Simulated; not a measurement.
Reactions of `[CH3][W](=[NH])(=[NH])[F]`.

Program: an electronic-structure code. Geometries: PBE0-D4/def2-TZVP. ΔE: electronic, gas phase. CBS: MP2 limit from def2 TZ/QZ plus the TZ coupled-cluster correction, frozen cores. This one scheme is used for every species. DFT in def2-TZVPP. Elements past krypton have def2 core potentials. For W outer-core shells are correlated without core-valence functions, which leaves a few kJ/mol of doubt a bond. Each species was taken in one conformer, which may not be the lowest.

```tsv
reaction	ωB97X-V (kJ/mol)	HF/CBS(def2) (kJ/mol)	CCSD(T)/CBS(def2) (kJ/mol)
`[CH3][W](=[NH])(=[NH])[F]` + H₂O → `[NH]=[W](=[NH])([OH])[F]` + CH₄	-111	-113	-97
`[CH3][W](=[NH])(=[NH])[F]` + H₂O → `[CH3][W](=[NH])(=[NH])[OH]` + H–F	34	37	27
`[CH3][W](=[NH])(=[NH])[F]` + NH₃ → `[NH]=[W](=[NH])([NH2])[F]` + CH₄	-87	-88	-82
`[CH3][W](=[NH])(=[NH])[F]` + HCl → `[NH]=[W](=[NH])([F])[Cl]` + CH₄	-137	-142	-134
`[CH3][W](=[NH])(=[NH])[F]` + HCl → `[CH3][W](=[NH])(=[NH])[Cl]` + H–F	4	4	-15
`[CH3][W](=[NH])(=[NH])[F]` + H–F → `[NH]=[W](=[NH])([F])[F]` + CH₄	-140	-145	-119
```

Largest T1 diagnostic: 0.020, for `[NH]=[W](=[NH])([OH])[F]`.

Wall-clock times of runs on species here (2 to 11 atoms): PBE0-D4/def2-TZVPP single point (12 runs), 0.15 to 3.5 s each; CCSD(T)/def2-TZVPP single point (12 runs), 0.25 s to 6 min each. They ran on 2 to 4 threads of various AMD EPYC, Arm Neoverse and Intel Xeon processors (where recorded). Some hosts were shared, and the program was a development build.
